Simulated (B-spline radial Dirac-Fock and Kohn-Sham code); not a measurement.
# Compton profile of Bk⁷²⁺

System: Bk⁷²⁺, [Ar] 3d7.

The run's input, task.json:

```json
{"items": [{
  "Z": 97,
  "q": 72,
  "cfg": [[1, 0, 2], [2, 0, 2], [2, 1, 6], [3, 0, 2], [3, 1, 6], [3, 2, 7]],
  "A": 247,
  "rrms": 5.8153,
  "do": ["scatter"],
  "s": [0.0, 0.05, 0.1, 0.15, 0.2, 0.25, 0.3, 0.35, 0.4, 0.45, 0.5, 0.6, 0.7, 0.8, 0.9, 1.0, 1.1, 1.2, 1.4, 1.6, 1.8, 2.0, 2.5, 3.0, 3.5, 4.0, 5.0, 6.0],
  "pz": [0, 0.1, 0.14, 0.21, 0.3, 0.42, 0.61, 0.87, 1.2, 1.8, 2.6, 3.7, 5.3, 7.6, 11.0, 16.0, 22.0, 32.0, 46.0, 66.0, 95.0],
  "hv_scatter": [5000, 8047.8, 10000, 17479.3, 20000, 30000, 100000, 1000000]
}]}
```

Launch: `python xray_run.py task.json out`

Method: the impulse approximation on Dirac-Fock orbitals of the configuration average with a finite nucleus. Computed with a radial B-spline solver. pz is in atomic units of momentum; subshell profiles are per electron, for a selection of subshells; open shells are spread over both j values by their weights.

```tsv
pz	J total	J 1s1/2	J 2s1/2	J 3p1/2	J 3d5/2
0	0.5923	0.00681	0.0244	0.0300	0.0222
1.2	0.5902	0.00681	0.0244	0.0300	0.0222
1.8	0.5876	0.00681	0.0242	0.0300	0.0222
2.6	0.5824	0.00680	0.0240	0.0299	0.0222
3.7	0.5722	0.00679	0.0236	0.0298	0.0222
5.3	0.5509	0.00677	0.0228	0.0292	0.0222
7.6	0.5080	0.00672	0.0211	0.0273	0.0220
11	0.4260	0.00662	0.0181	0.0219	0.0209
16	0.3009	0.00642	0.0131	0.0119	0.0167
22	0.1905	0.00610	0.00778	0.00403	0.0100
32	0.09524	0.00543	0.00260	0.00121	0.00303
46	0.04155	0.00437	0.000710	0.00106	0.000489
66	0.01629	0.00299	0.000578	0.000492	4.58e-05
95	0.006115	0.00162	0.000410	0.000130	2.85e-06
```

J(0) = 0.5923. The 3p3/2 subshell gives the largest part, 23 %.

Mean momentum ⟨p⟩ by subshell (a.u.): 1s1/2 124, 2s1/2 44.1, 2p1/2 56.9, 2p3/2 44.3, 3s1/2 22.6, 3p1/2 26.7, 3p3/2 23.0, 3d3/2 27.4, 3d5/2 26.4.
